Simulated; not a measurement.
The numbers below are computed, except where a source is named.
All-electron atom: Nd21+ in [Ar] 3d10 4s1 4p6 4d3 4f1 (not the ground configuration).

Level of theory: Dirac Kohn-Sham, B86b exchange with PBE correlation, spin-unpolarised, spherical densities, finite nucleus; open shells fill j = l - 1/2 first; Fermi nuclear charge, rms radius 4.9123 fm (a radial shooting solver on a logarithmic mesh with Libxc functionals).

Energy parts (eV):
part                      energy
total                 -256735.39
kinetic                277221.90
electron-nucleus      -604124.36
Hartree                 75666.66
exchange-correlation    -5499.58

Orbitals (lengths in bohr, moments of r in powers of bohr; <r^-3> diverges for s and p1/2):
orbital  occ.  eigenvalue (eV)  <r^-3>      <r>      <r^4>
1s1/2       2        -43960.55       -  0.02363  1.526e-06
2s1/2       2        -7604.648       -   0.1004  0.0002471
2p1/2       2        -7228.244       -  0.08416  0.0001545
2p3/2       4        -6707.504    7961  0.09056  0.0001958
3s1/2       2        -2092.528       -   0.2644   0.009641
3p1/2       2        -1932.396       -   0.2538   0.008848
3p3/2       4        -1826.916    1660   0.2660    0.01053
3d3/2       4        -1549.940   275.9   0.2368   0.007746
3d5/2       6        -1526.961   249.1   0.2406   0.008174
4s1/2       1        -818.6608       -   0.5689     0.1856
4p1/2       2        -755.2973       -   0.5748     0.1993
4p3/2       4        -727.6549   441.0   0.5952     0.2278
4d3/2       3        -622.2231   67.94   0.6033     0.2566
4d5/2       0        -616.6174   61.21   0.6093     0.2661
4f5/2       1        -492.7669   12.56   0.6031     0.2773
4f7/2       0        -491.6171   12.32   0.6054     0.2807

The highest occupied level is 4f5/2 at -492.77 eV. The configuration is held as typed, so some empty levels lie below it. The density falls to 0.001 e/bohr^3 at r = 1.54 bohr.

The run behind this took 0.15 s on one thread (processor not recorded).
